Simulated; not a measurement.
C₁₀H₂₈Si₁₁, a nanocrystal cut from wurtzite SiC (hydrogen-capped). Total charge 0; singlet. Geometry PBE-D4/def2-SVP, basis def2-TZVP.

| atom | x (Å) | y (Å) | z (Å) |
| --- | --- | --- | --- |
| Si1 | -2.921 | -2.356 | -0.524 |
| C2 | -1.570 | -2.131 | 0.799 |
| Si3 | 1.441 | -2.623 | -1.243 |
| C4 | 2.736 | -2.452 | 0.142 |
| Si5 | -0.952 | -1.257 | -2.667 |
| C6 | -2.660 | -1.034 | -1.869 |
| C7 | 0.392 | -1.037 | -1.337 |
| Si8 | -0.423 | -0.689 | 0.359 |
| Si9 | 2.650 | -0.732 | 0.931 |
| C10 | 0.932 | -0.467 | 1.691 |
| Si11 | -2.810 | 0.698 | -1.104 |
| C12 | -1.461 | 0.912 | 0.223 |
| Si13 | -2.287 | 1.299 | 1.893 |
| Si14 | 0.777 | 1.238 | 2.508 |
| C15 | -0.956 | 1.431 | 3.248 |
| Si16 | 1.554 | 0.415 | -1.770 |
| C17 | 2.877 | 0.609 | -0.396 |
| C18 | 0.525 | 2.001 | -1.879 |
| Si19 | -0.298 | 2.363 | -0.212 |
| Si20 | 2.792 | 2.323 | 0.414 |
| C21 | 1.051 | 2.530 | 1.141 |
| H22 | -2.835 | -3.729 | -1.141 |
| H23 | -4.290 | -2.194 | 0.086 |
| H24 | -0.970 | -3.061 | 0.892 |
| H25 | -2.035 | -1.940 | 1.789 |
| H26 | 0.549 | -3.814 | -0.990 |
| H27 | 2.118 | -2.838 | -2.573 |
| H28 | 2.563 | -3.221 | 0.926 |
| H29 | 3.755 | -2.627 | -0.264 |
| H30 | -0.850 | -2.635 | -3.279 |
| H31 | -0.769 | -0.263 | -3.788 |
| H32 | -3.442 | -1.149 | -2.653 |
| H33 | 3.716 | -0.593 | 1.992 |
| H34 | 0.771 | -1.244 | 2.472 |
| H35 | -4.175 | 0.866 | -0.482 |
| H36 | -2.682 | 1.752 | -2.178 |
| H37 | -3.285 | 0.219 | 2.234 |
| H38 | -3.046 | 2.596 | 1.773 |
| H39 | 1.823 | 1.398 | 3.585 |
| H40 | -1.112 | 0.644 | 4.017 |
| H41 | -1.035 | 2.409 | 3.767 |
| H42 | 2.240 | 0.121 | -3.081 |
| H43 | 3.884 | 0.483 | -0.852 |
| H44 | -0.248 | 1.900 | -2.669 |
| H45 | 1.177 | 2.853 | -2.169 |
| H46 | -1.103 | 3.638 | -0.268 |
| H47 | 3.830 | 2.438 | 1.503 |
| H48 | 3.087 | 3.409 | -0.593 |
| H49 | 0.976 | 3.542 | 1.595 |

| run | HOMO (eV) | LUMO (eV) |
| --- | --- | --- |
| A | -6.30 | -1.02 |
| B | -8.47 | 0.76 |
| C | -10.10 | 2.94 |
| D | -6.76 | -0.96 |
| E | -6.54 | -0.75 |
| F | -7.41 | -0.22 |

Single mean-field runs in def2-TZVP are fitted with def2-universal-jkfit.

The runs used B97M-V, BHLYP, HF, PBE, PBE0, r2SCAN. Estimate which is which.

A PBE (0 % exact exchange); B BHLYP (50 % exact exchange); C HF (100 % exact exchange); D B97M-V (0 % exact exchange); E r2SCAN (0 % exact exchange); F PBE0 (25 % exact exchange). Exact exchange lowers occupied and raises empty levels; among semilocal functionals meta-GGAs tend to open the gap a little, and such runs are hard to tell apart. The gap grows from 5.28 eV (PBE) to 13.04 eV (HF).

Timing: 6 timed runs behind this (inputs of 49 atoms) needed 7 to 17 s of wall time each (median 8.8 s), on one NVIDIA H100 GPU, with 2 threads of AMD EPYC 7R13. Of these: PBE-D4/def2-TZVP single point, 9.5 s; B97M-V/def2-TZVP single point, 17 s. Launch command: `dft run in.yaml --threads 2 --pin off --events-out ev --progress --plain --max-ram 32768MiB --backend cuda --devices 0, --max-vram 18GiB`. Each time covers all that its run computed. The hosts and some GPUs were shared, and the program was a development build.
